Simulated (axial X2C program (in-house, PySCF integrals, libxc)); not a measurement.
**Excited states of FrF by EOM-EE-CCSD**

Computed with an axial X2C code built on PySCF integrals: two-component X2C with atomic mean-field Coulomb and Gaunt terms, Gaussian nuclei, basis Fr dyall-acv3z, F dyall-av3z with contracted cores.

R = 2.393 Å (near the PBE0 minimum at charge 0 of the determinant lowest at the starting distance; the state shown can have its own minimum elsewhere).

Hartree–Fock spinors of FrF (one of each Kramers pair; a window near the gap, which can cut inner shells):

```csv
ω,occupied,ε (eV),character
1/2,yes,-19.72,"95% Fr p, 4% F p"
1/2,yes,-15.17,"69% Fr p, 29% F p"
3/2,yes,-14.71,"94% Fr p, 5% F p"
1/2,yes,-11.80,"96% F p, 2% Fr d"
3/2,yes,-11.68,"92% F p, 4% Fr p, 2% Fr d"
1/2,yes,-10.84,"65% F p, 26% Fr p, 5% Fr d"
1/2,no,-0.10,"71% Fr s, 29% Fr p"
1/2,no,0.11,99% Fr p
3/2,no,0.11,99% Fr p
1/2,no,0.17,"85% Fr p, 14% Fr s"
1/2,no,0.35,"82% Fr s, 17% Fr p"
1/2,no,0.42,"92% Fr p, 7% Fr d"
```

Vertical excitation energies from the closed-shell determinant state of FrF:

```json
{"Ω": "0⁻", "excitation (eV)": "6.091", "cm⁻¹": "49129", "hole of the leading pair": "76% F pσ, 13% Fr pσ", "particle of the leading pair": "86% Fr sσ, 13% Fr pσ", "weight of the pair (for Ω = 0 its time-reversed partner can hold as much again)": "0.47", "singles weight": "0.93"}
{"Ω": "1", "excitation (eV)": "6.094", "cm⁻¹": "49149", "hole of the leading pair": "76% F pσ, 13% Fr pσ", "particle of the leading pair": "86% Fr sσ, 13% Fr pσ", "weight of the pair (for Ω = 0 its time-reversed partner can hold as much again)": "0.93", "singles weight": "0.93"}
{"Ω": "0⁺", "excitation (eV)": "6.139", "cm⁻¹": "49513", "hole of the leading pair": "77% F pσ, 13% Fr pσ", "particle of the leading pair": "86% Fr sσ, 12% Fr pσ", "weight of the pair (for Ω = 0 its time-reversed partner can hold as much again)": "0.46", "singles weight": "0.93"}
{"Ω": "2", "excitation (eV)": "6.689", "cm⁻¹": "53953", "hole of the leading pair": "95% F pπ", "particle of the leading pair": "87% Fr sσ, 11% Fr pσ", "weight of the pair (for Ω = 0 its time-reversed partner can hold as much again)": "0.92", "singles weight": "0.93"}
{"Ω": "1", "excitation (eV)": "6.694", "cm⁻¹": "53987", "hole of the leading pair": "95% F pπ", "particle of the leading pair": "87% Fr sσ, 11% Fr pσ", "weight of the pair (for Ω = 0 its time-reversed partner can hold as much again)": "0.92", "singles weight": "0.92"}
{"Ω": "0⁻", "excitation (eV)": "6.766", "cm⁻¹": "54568", "hole of the leading pair": "95% F pπ", "particle of the leading pair": "87% Fr sσ, 11% Fr pσ", "weight of the pair (for Ω = 0 its time-reversed partner can hold as much again)": "0.48", "singles weight": "0.92"}
{"Ω": "0⁺", "excitation (eV)": "6.766", "cm⁻¹": "54569", "hole of the leading pair": "95% F pπ", "particle of the leading pair": "87% Fr sσ, 11% Fr pσ", "weight of the pair (for Ω = 0 its time-reversed partner can hold as much again)": "0.49", "singles weight": "0.92"}
{"Ω": "1", "excitation (eV)": "6.769", "cm⁻¹": "54598", "hole of the leading pair": "95% F pπ", "particle of the leading pair": "87% Fr sσ, 11% Fr pσ", "weight of the pair (for Ω = 0 its time-reversed partner can hold as much again)": "0.92", "singles weight": "0.92"}
{"Ω": "0⁻", "excitation (eV)": "7.250", "cm⁻¹": "58479", "hole of the leading pair": "78% F pσ, 12% Fr pσ", "particle of the leading pair": "68% Fr pπ, 29% Fr dπ", "weight of the pair (for Ω = 0 its time-reversed partner can hold as much again)": "0.50", "singles weight": "0.93"}
{"Ω": "1", "excitation (eV)": "7.255", "cm⁻¹": "58513", "hole of the leading pair": "78% F pσ, 12% Fr pσ", "particle of the leading pair": "68% Fr pπ, 29% Fr dπ", "weight of the pair (for Ω = 0 its time-reversed partner can hold as much again)": "0.93", "singles weight": "0.93"}
{"Ω": "2", "excitation (eV)": "7.322", "cm⁻¹": "59054", "hole of the leading pair": "78% F pσ, 12% Fr pσ", "particle of the leading pair": "69% Fr pπ, 30% Fr dπ", "weight of the pair (for Ω = 0 its time-reversed partner can hold as much again)": "0.93", "singles weight": "0.93"}
```

This point took 98 s on 1 thread of Arm Neoverse V1 (shared host).

Reference electrons by ω block (each with its −ω partner): 1/2: 28, 3/2: 14, 5/2: 5, 7/2: 1. 16 electrons of FrF correlated (inner shells frozen), 88 natural virtual spinors (a truncated set); levels can be off by some tenths of an eV. Roots sought by Ω: (0: 5, 1: 4, 2: 3, 3: 1); the list ends where they run out and leaves out roots under 60 % singles weight. The solver can skip a root, and states that need a further excitation, which the method places far too high, are missing though they may lie low or lowest. T1 of the reference 0.011 (Lee–Taylor). Number of frozen shells: Fr 5 s, 4 p, 3 d, 1 f; F 1 s.
